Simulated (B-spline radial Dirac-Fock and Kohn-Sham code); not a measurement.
Level of theory: Dirac-Fock (average of configuration) total-energy differences with a finite nucleus, the Breit interaction including its frequency dependence, and self-energy and vacuum-polarisation corrections; a B-spline atomic structure program. Free neutral atoms.

Question: Order these X-ray lines by photon energy, lowest first.
A. Sr Kβ3
B. Am Lβ6
C. Es Lγ5
D. Es Lβ5
E. Th Lβ2
F. Bk Lγ4

Answer: E (15618.8 eV), A (15821.7 eV), B (16882.0 eV), D (20248.8 eV), C (23975.7 eV), F (25016.0 eV).

Values without a named source are computed, but for edge energies of neutral atoms, which are taken from tables.
